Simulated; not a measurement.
Consider the formal exchange of groups at a Ga–C bond: `C[CH](N)[GaH2]` + `C=[CH][GaH][F]` → `C=[C]([GaH2])[GaH][F]` + `CCN`.

Calculated with an electronic-structure code (gas phase, PBE0-D4/def2-TZVP geometries, no zero-point term in ΔE). CBS: MP2 limit from def2 TZ/QZ plus the TZ coupled-cluster correction, frozen cores. Functionals use def2-TZVPP. For Ga outer-core shells are correlated without core-valence functions, which leaves a few kJ/mol of doubt a bond. Scalar relativity is left out up to krypton. Each species was taken in one conformer, which may not be the lowest. Close contacts that the SMILES don't draw, and that count in the energies: Ga···N 2.54 Å in `C[CH](N)[GaH2]`.

```csv
species,revPBE-D4 energy (Eh)
`C[CH](N)[GaH2]`,-2060.49661
`C=[CH][GaH][F]`,-2103.21862
`C=[C]([GaH2])[GaH][F]`,-4028.52273
`CCN`,-135.20189
```

Problem. Work out ΔE.

Solution. ΔE = (-4028.52273) + (-135.20189) − (-2060.49661) − (-2103.21862) = -0.00939 Eh = -24.7 kJ/mol. CCSD(T)/CBS gives -33.6 kJ/mol.

Largest T1 diagnostic among the species: 0.014.

Leaving LDA and LC-ωPBE aside and taking each functional with its dispersion term where it has one, the values, not all of them listed here, spread over 19.1 kJ/mol, from BHLYP-D4 to PBE-D4. LDA lies +8.7 kJ/mol from PBE without D4. From BLYP to BHLYP (50 % exact exchange), in def2-TZVPP and without D4, ΔE moves by −14.8 kJ/mol. In def2-TZVPP, CCSD(T) changes the Hartree–Fock value by +18.7 kJ/mol (the triples alone add +2.4 kJ/mol) and MP2 changes it by +17.4 kJ/mol.

Wall-clock times of runs on species here (8 to 12 atoms): revPBE-D4/def2-TZVPP single point (4 runs), 0.9 to 3.7 s each on 2 to 4 threads; PBE0-D4/def2-TZVP vibrational analysis (4 runs), 47 s to 2 min each on 2 to 4 threads, plus one NVIDIA H100 GPU for 2 of the runs. The processor was AMD EPYC 7R13 (where recorded). Some hosts and some GPUs were shared with other jobs. The program was a development build.
